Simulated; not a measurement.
Values are calculated unless marked as measured or tabulated.
Task: Isoelectronic series with 65 electrons, each ion in its NIST ground configuration. Code: a radial shooting solver on a logarithmic mesh with Libxc functionals. Model: Dirac Kohn-Sham, BLYP, spin-unpolarised, spherical densities, point nucleus; open shells fill j = l - 1/2 first. Total energies (hartree) and orbital eigenvalues (hartree) (* marks an orbital that is empty in some or all of the ions):

ion             configuration  E (hartree)      4f7/2      4f5/2     6s1/2*      5p3/2
Tb               [Xe] 4f9 6s2  -11719.7690   -0.08523   -0.11392   -0.13155   -0.85542
Er3+                [Xe] 4f11  -13099.0117   -1.27194   -1.31442   -0.88397   -1.96454
Lu6+   [Kr] 4d10 4f13 5s2 5p4  -14572.3420   -3.39448   -3.45484   -2.11101   -3.84253
W9+    [Kr] 4d10 4f14 5s2 5p3  -16144.0053   -6.27144   -6.35660   -3.67320   -6.18039
Ir12+  [Kr] 4d10 4f14 5s2 5p3  -17815.4227  -10.07154  -10.19075   -5.58724   -9.03243
Bi18+  [Kr] 4d10 4f14 5s2 5p3  -21468.3121  -19.59717  -19.80908  -10.37116  -15.98193
Rn21+  [Kr] 4d10 4f14 5s2 5p3  -23457.3381  -25.26984  -25.54261  -13.23734  -20.06105
Ac24+  [Kr] 4d10 4f14 5s2 5p3  -25560.8096  -31.52892  -31.87381  -16.42283  -24.53758
U27+   [Kr] 4d10 4f14 5s2 5p3  -27784.1899  -38.36480  -38.79431  -19.93298  -29.40994
Am30+  [Kr] 4d10 4f14 5s2 5p3  -30133.8599  -45.77017  -46.29811  -23.77521  -34.67769
Cf33+  [Kr] 4d10 4f14 5s2 5p3  -32617.3339  -53.73916  -54.38073  -27.95898  -40.34117
Md36+  [Kr] 4d10 4f14 5s2 5p3  -35243.5539  -62.26685  -63.03863  -32.49602  -46.40130

Estimate the row of Hg15+ ([Kr] 4d10 4f14 5s2 5p3).

Result: E (hartree) -19589.0273; 4f7/2 -14.52437; 4f5/2 -14.68547; 6s1/2* -7.82120; 5p3/2 -12.30361.

Timing: 13 timed runs behind this took 0.16 to 0.2 s of wall time each (median 0.18 s), on one thread (processor not recorded).
